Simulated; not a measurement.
I, 53 electrons, occupied as [Kr] 4d10 5s2 5p5.

Method: Dirac Kohn-Sham, BLYP, spin-unpolarised, spherical densities, finite nucleus; open shells fill j = l - 1/2 first; Fermi nuclear charge, rms radius 4.75 fm; computed with a radial shooting solver on a logarithmic mesh with Libxc functionals.

Energy parts (Ry):
| part | energy |
|---|---|
| total | -14238.94561 |
| kinetic | 15092.23553 |
| electron-nucleus | -34603.85379 |
| Hartree | 5637.20033 |
| exchange-correlation | -364.52769 |

Orbitals (lengths in bohr, moments of r in powers of bohr; r(90%) holds 90 % of the orbital's charge):
[
 {"orbital": "1s1/2", "occ.": "2", "eigenvalue (Ry)": "-2422.715", "<r^2>": "0.001005", "r(90%)": "0.0490", "<r^4>": "2.642e-06", "<1/r>": "56.84", "small-component weight": "3.81e-02"},
 {"orbital": "2s1/2", "occ.": "2", "eigenvalue (Ry)": "-374.1799", "<r^2>": "0.01613", "r(90%)": "0.181", "<r^4>": "0.0004492", "<1/r>": "13.26", "small-component weight": "8.15e-03"},
 {"orbital": "2p1/2", "occ.": "2", "eigenvalue (Ry)": "-351.1139", "<r^2>": "0.01193", "r(90%)": "0.162", "<r^4>": "0.0002867", "<1/r>": "13.25", "small-component weight": "8.18e-03"},
 {"orbital": "2p3/2", "occ.": "4", "eigenvalue (Ry)": "-329.1475", "<r^2>": "0.01321", "r(90%)": "0.169", "<r^4>": "0.0003441", "<1/r>": "12.22", "small-component weight": "7.76e-03"},
 {"orbital": "3s1/2", "occ.": "2", "eigenvalue (Ry)": "-75.48774", "<r^2>": "0.1127", "r(90%)": "0.462", "<r^4>": "0.01935", "<1/r>": "4.729", "small-component weight": "2.41e-03"},
 {"orbital": "3p1/2", "occ.": "2", "eigenvalue (Ry)": "-65.94658", "<r^2>": "0.1075", "r(90%)": "0.457", "<r^4>": "0.01845", "<1/r>": "4.640", "small-component weight": "2.35e-03"},
 {"orbital": "3p3/2", "occ.": "4", "eigenvalue (Ry)": "-61.81403", "<r^2>": "0.1156", "r(90%)": "0.474", "<r^4>": "0.02124", "<1/r>": "4.386", "small-component weight": "2.24e-03"},
 {"orbital": "3d3/2", "occ.": "4", "eigenvalue (Ry)": "-44.98901", "<r^2>": "0.09725", "r(90%)": "0.451", "<r^4>": "0.01731", "<1/r>": "4.241", "small-component weight": "2.12e-03"},
 {"orbital": "3d5/2", "occ.": "6", "eigenvalue (Ry)": "-44.11986", "<r^2>": "0.09959", "r(90%)": "0.455", "<r^4>": "0.01809", "<1/r>": "4.175", "small-component weight": "2.09e-03"},
 {"orbital": "4s1/2", "occ.": "2", "eigenvalue (Ry)": "-13.22897", "<r^2>": "0.6188", "r(90%)": "1.07", "<r^4>": "0.5646", "<1/r>": "1.902", "small-component weight": "6.91e-04"},
 {"orbital": "4p1/2", "occ.": "2", "eigenvalue (Ry)": "-9.89945", "<r^2>": "0.6809", "r(90%)": "1.13", "<r^4>": "0.7070", "<1/r>": "1.791", "small-component weight": "6.28e-04"},
 {"orbital": "4p3/2", "occ.": "4", "eigenvalue (Ry)": "-9.09267", "<r^2>": "0.7318", "r(90%)": "1.17", "<r^4>": "0.8176", "<1/r>": "1.709", "small-component weight": "5.92e-04"},
 {"orbital": "4d3/2", "occ.": "4", "eigenvalue (Ry)": "-3.74298", "<r^2>": "0.9821", "r(90%)": "1.40", "<r^4>": "1.663", "<1/r>": "1.454", "small-component weight": "4.49e-04"},
 {"orbital": "4d5/2", "occ.": "6", "eigenvalue (Ry)": "-3.61686", "<r^2>": "1.007", "r(90%)": "1.42", "<r^4>": "1.753", "<1/r>": "1.433", "small-component weight": "4.40e-04"},
 {"orbital": "5s1/2", "occ.": "2", "eigenvalue (Ry)": "-1.26402", "<r^2>": "4.377", "r(90%)": "2.88", "<r^4>": "29.94", "<1/r>": "0.6674", "small-component weight": "1.16e-04"},
 {"orbital": "5p1/2", "occ.": "2", "eigenvalue (Ry)": "-0.55592", "<r^2>": "6.681", "r(90%)": "3.64", "<r^4>": "76.86", "<1/r>": "0.5430", "small-component weight": "7.74e-05"},
 {"orbital": "5p3/2", "occ.": "3", "eigenvalue (Ry)": "-0.48203", "<r^2>": "7.449", "r(90%)": "3.85", "<r^4>": "96.55", "<1/r>": "0.5127", "small-component weight": "6.96e-05"}
]

The highest occupied level is 5p3/2 at -6.558 eV. The electron density at the nucleus is 2.491e+05 e/bohr^3. Summed over all electrons, <r^2> = 61.96 bohr^2, which gives a Langevin (diamagnetic) susceptibility term of -49.1 x 10^-6 cm^3/mol.

Timing: the run behind this took 0.15 s (wall time) on one thread (processor not recorded).
